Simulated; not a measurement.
Results of a calculation; reference values are marked as such.
Species: Fm3+. Configuration: [Hg] 5f11 6p4 6f2 (not the ground configuration).

Code: a radial shooting solver on a logarithmic mesh with Libxc functionals. Model: scalar-relativistic Kohn-Sham, PBEsol, spin-polarised, spherical densities, point nucleus; open shells are filled with parallel spins first (spin-orbit coupling, left out, can overturn this in heavy ions).

Energy parts (eV):
part                       energy
total                  -944792.63
kinetic                1161082.46
electron-nucleus      -2434113.37
Hartree                 342969.47
exchange-correlation    -14731.18

Orbitals (lengths in bohr, moments of r in powers of bohr; <r^-3> diverges for s and p1/2):
orbital,occ.,eigenvalue (eV),<r^2>,<r>,<r^-3>
1s up,1,-142995.6,0.0002039,0.01196,-
1s down,1,-142995.5,0.0002039,0.01196,-
2s up,1,-27666.67,0.003014,0.05021,-
2s down,1,-27666.59,0.003014,0.05021,-
2p up,3,-22186.94,0.002845,0.04812,68410
2p down,3,-22186.84,0.002845,0.04812,68410
3s up,1,-7198.436,0.01937,0.1299,-
3s down,1,-7197.915,0.01937,0.1299,-
3p up,3,-5708.254,0.02162,0.1364,17160
3p down,3,-5707.698,0.02162,0.1364,17160
3d up,5,-4591.863,0.01815,0.1247,1750
3d down,5,-4591.406,0.01815,0.1247,1750
4s up,1,-1952.076,0.08786,0.2790,-
4s down,1,-1951.668,0.08786,0.2791,-
4p up,3,-1467.804,0.1055,0.3048,4715
4p down,3,-1467.432,0.1054,0.3048,4714
4d up,5,-1042.619,0.1140,0.3150,445.3
4d down,5,-1042.207,0.1140,0.3149,445.3
4f up,7,-612.5177,0.1078,0.3047,102.7
4f down,7,-611.9544,0.1078,0.3047,102.7
5s up,1,-483.7667,0.3582,0.5661,-
5s down,1,-482.1809,0.3575,0.5655,-
5p up,3,-328.6179,0.4645,0.6434,1219
5p down,3,-326.7006,0.4633,0.6425,1223
5d up,5,-183.0547,0.6256,0.7425,96.72
5d down,5,-180.8049,0.6226,0.7407,97.29
5f up,7,-50.2407,1.256,1.028,12.45
5f down,4,-47.4575,1.250,1.025,12.62
6s up,1,-104.9240,1.657,1.220,-
6s down,1,-101.7624,1.657,1.219,-
6p up,3,-66.8238,2.484,1.491,211.1
6p down,1,-63.7218,2.511,1.499,209.0
6d up,0,-33.5287,4.780,2.057,10.96
6d down,0,-31.0251,4.918,2.088,10.37
6f up,2,-13.5636,17.02,3.900,0.6711
7s up,0,-31.7337,8.177,2.715,-
7s down,0,-29.8064,8.102,2.707,-
7p up,0,-22.9242,12.63,3.381,39.75
7p down,0,-20.7896,12.02,3.297,43.20
7f up,0,-7.2032,61.33,7.374,0.3101

The highest occupied level is 6f up at -13.564 eV. The configuration is held as typed, so some empty levels lie below it. Spin moment in Bohr magnetons: 7. Summed over all electrons, <r^2> = 74.67 bohr^2, which gives a Langevin (diamagnetic) susceptibility term of -59.1 x 10^-6 cm^3/mol.

Cost: the run behind this took 0.6 s (wall time) on one thread (processor not recorded).
